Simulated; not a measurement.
Question: The table gives one normalised radial function P(r) = r R(r) of Lv in [Rn] 5f14 6d9 7s2 7p5 (r in bohr). All-electron calculation, scalar-relativistic Kohn-Sham, LDA (Slater exchange, Perdew-Wang correlation), spin-polarised, spherical densities, finite nucleus; open shells are filled with parallel spins first (spin-orbit coupling, left out, can overturn this in heavy ions); Fermi nuclear charge, rms radius 6.12 fm (estimated from 0.836 A^(1/3) + 0.57 fm). Program: a radial shooting solver on a logarithmic mesh with Libxc functionals.

r,P
0.002478,0.0004
0.003413,0.0010
0.0047,0.0022
0.006421,0.0047
0.008842,0.0102
0.01218,0.0217
0.01664,0.0434
0.02291,0.0831
0.03155,0.1454
0.0431,0.2201
0.05936,0.2716
0.08174,0.2195
0.1117,0.0095
0.1538,-0.2785
0.2118,-0.3380
0.2893,0.0241
0.3984,0.4813
0.5487,0.3642
0.7556,-0.3462
1.032,-0.9235
1.422,-0.9287
1.958,-0.5530
2.675,-0.2156
3.683,-0.0506
5.072,-0.0065
6.929,-0.0004
9.543,0.0000

Which n and l does it have? It may be an empty orbital.

Answer: n = 6, l = 2: the number of nodes gives n - l - 1 = 3, the rise at small r (about r^(l+1), flatter next to the nucleus through relativity) gives l, and the extent must fit the shell. The curve is that of 6d up; the table hardly tells the two spins apart. 6d up: eigenvalue -30.267 eV, 3 radial nodes at r = 0.113, 0.285, 0.656 bohr, <r> = 1.38 bohr, 90 % of the charge inside 2.02 bohr.

Run time: the run behind this needed 0.48 s of wall time on one thread (processor not recorded).
